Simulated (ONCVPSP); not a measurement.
# Transferability test, ONCV potential for B

ONCVPSP 4.0.1 input, shortened (lines: element, Z, core and valence counts, functional; n l f; lmax; l rc ep ncon nbas qcut; lloc lpopt rc5 dvloc0; l nproj debl; icmod fcfact rcfact), PBE, scalar-relativistic:

```
  B 5.00    1    1        4      upf
    1    0    2.00
    2    0    1.00
    1
    0    1.20    0.00    5    9    4.80
    1    1.25    0.36    3    7    6.30
    4    5    1.20    3.00
    0    1    1.00
    1    2    1.20
    0    0.00    0.00
```

In the p channel the program set the typed energies aside and used 0.050, 1.250 Ha.

Energies are relative to the spin-unpolarised reference configuration 2s1; without spin polarisation the order of configurations can differ from experiment.

```csv
valence configuration,charge,ΔE all-electron (eV),error AE − PS (meV)
2s2 2p1,0,-33.642,+137
2s2,+1,-25.422,+33
2s2 2p0.5,+0.5,-30.754,+94
2s1 2p2,0,-27.791,+224
```

Levels in the configuration 2s1 2p2:

| level | all-electron (eV) | pseudo (eV) |
| --- | --- | --- |
| 2s | -9.921 | -9.860 |
| 2p | -4.058 | -4.094 |

The ONCVPSP run behind this needed 1.5 s on one thread (processor not recorded).
